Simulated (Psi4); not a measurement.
ClTl, singlet, at a GFN2-xTB geometry (such geometries of metal compounds can be far from the true shape) (core potentials on Tl), with bond 2-1 at 2.0 times its length. The run is restricted to a closed shell; at so stretched a bond a spin-broken solution, not tried here, may lie lower and have another dipole moment.

The Psi4 input:
```
memory 2 GB

molecule mol {
0 1
Tl   -0.000000   -0.000000   -0.449804
Cl    0.000000    0.000000    4.736176
}

set {
  basis def2-tzvp
  reference rks
}

energy('m06-2x')
print_variables()
```

Q: What does this run give for the total energy, number of basis functions, dipole moment, nuclear repulsion energy?

A: 
| Item | Result |
|---|---|
| total energy | -632.5575 Eh |
| number of basis functions | 87 |
| dipole moment | 19.66 D |
| nuclear repulsion energy | 36.4283 Eh |
